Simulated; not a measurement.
Reactions of CH6SeSn (`C[Se][SnH3]`).

Computed with an electronic-structure code on PBE0-D4/def2-TZVP structures; ΔE is electronic, products minus reactants. CCSD(T)/CBS is the MP2 limit (def2-TZVPP, def2-QZVPP) plus CCSD(T) − MP2 in def2-TZVPP, frozen cores. DFT in def2-TZVPP. B3LYP here is the variant with VWN-RPA as its local correlation; programs differ in this. Elements past krypton have def2 core potentials. For Br, Ge, Se, Sn outer-core shells are correlated without core-valence functions, which leaves a few kJ/mol of doubt a bond. Scalar relativity is left out up to krypton. One conformer a species, not always the lowest.

```json
{"reaction": "`C[Se][SnH3]` + `S=C[CH2][GeH3]` → `C[Se]CC=S` + `[GeH3][SnH3]`", "CCSD(T)/CBS(def2) (kJ/mol)": "50"}
{"reaction": "`C[Se][SnH3]` + `FC([SiH3])S` → `CSC(F)[SiH3]` + `[SeH][SnH3]`", "CCSD(T)/CBS(def2) (kJ/mol)": "-6"}
{"reaction": "`C[Se][SnH3]` + `N#C[SiH2]CF` → `FC[SiH2][SnH3]` + `C[Se]C#N`", "CCSD(T)/CBS(def2) (kJ/mol)": "112"}
{"reaction": "`C[Se][SnH3]` + `[OH][Sn]([Cl])([Cl])[Br]` → `C[Se][SnH2][Cl]` + `[OH][SnH]([Cl])[Br]`", "CCSD(T)/CBS(def2) (kJ/mol)": "?"}
```

(1) Fill in the missing values. (Estimate.)

Largest T1 diagnostic: 0.015, for `S=C[CH2][GeH3]`.

Results:

(1) Computed: `C[Se][SnH3]` + `[OH][Sn]([Cl])([Cl])[Br]` → `C[Se][SnH2][Cl]` + `[OH][SnH]([Cl])[Br]`: -22.6 kJ/mol.

Wall-clock times of runs on species here (6 to 12 atoms): PBE0-D4/def2-TZVPP single point (13 runs), 1.4 to 5.5 s each; CCSD(T)/def2-TZVPP single point (13 runs), 14 s to 5.9 min each. They ran on 2 to 4 threads of various Arm Neoverse processors (where recorded). Some hosts were shared with other jobs. The program was a development build.
